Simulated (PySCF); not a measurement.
Isomers C5H5F3:

A. SMILES CC#CCC(F)(F)F
B. `CC=C=CC(F)(F)F`
C. SMILES FC(F)=C(F)C1CC1
D. `InChI=1S/C5H5F3/c1-3-2-4(3)5(6,7)8/h4H,1-2H2/t4-/m1/s1`

Spectrum 1. ¹³C{¹H} NMR (computed): δ 134.6 (C, q, J = 345.3 Hz), 88.7 (C), 74.9 (C, q, J = 3.7 Hz), 29.5 (CH2, q, J = 32.5 Hz), 4.5 (CH3).

Spectrum 2. ¹³C{¹H} NMR (computed): δ 135.1 (C), 134.2 (C), 114.8 (CH2), 20.8 (CH), 9.6 (CH2).

Spectrum 3. ¹³C{¹H} NMR (computed): δ 219.1 (C), 132.9 (C), 100.4 (CH), 91.2 (CH), 17.1 (CH3).

Spectrum 4. ¹³C{¹H} NMR (computed): δ 167.8 (C, ddd, J = 371.4, 352.9, 48.6 Hz), 138.6 (C, ddd, J = 298.7, 50.9, 13.7 Hz), 10.4 (CH, ddd, J = 18.4, 2.9, 1.9 Hz), 6.1 (CH2).

Theoretical values (PySCF 2.14): couplings computed with B3LYP/pcJ-1 (spin–dipole term left out of most H,H and C,H couplings), GFN2-xTB geometry, shielding tensors at PBE0/pcSseg-1 (GIAO). Gas phase, averaged over atoms made equivalent by symmetry, fast rotation or ring inversion, single conformer, non-relativistic Hamiltonian.

Scale: ¹³C against TMS (reference shieldings calculated alike). Splittings of carbon signals by F and P are missing where no couplings were computed. One-bond C–F couplings are unscaled and too large by tens of Hz. Shifts are as computed. Against solution values, carbons near 30 ppm lie about +3 ppm off and those near 130 ppm about +5 ppm. Of 1211 compounds with measured shifts, 218 miss one by over three times the rms of a fit or turn the order of signals round; such compounds aren't used in these exercises.

Which spectrum belongs to which compound?

Results:

1–A, 2–D, 3–B, 4–C.

- Spectrum 1 (A): 5 ¹³C signals; δC 134.6 is a CF3 carbon; δC 88.7 is an alkyne carbon.
- Spectrum 2 (D): 5 ¹³C signals; δC 135.1 is a CF3 carbon; δC 134.2 is a fully substituted alkene carbon.
- Spectrum 3 (B): 5 ¹³C signals; δC 219.1 is a central carbon of an allene; δC 132.9 is a CF3 carbon.
- Spectrum 4 (C): 4 ¹³C signals; δC 138.6 is a fully substituted alkene carbon; δC 10.4 is a three-membered-ring carbon.

Wall times with 13 atoms in the input: PBE0/pcSseg-1 NMR shielding (4 runs), 13 to 23 s each; B3LYP/pcJ-1 indirect spin-spin coupling (2 runs), 69 to 73 s each. They ran on one thread (processor not recorded). This isn't a like-for-like benchmark.
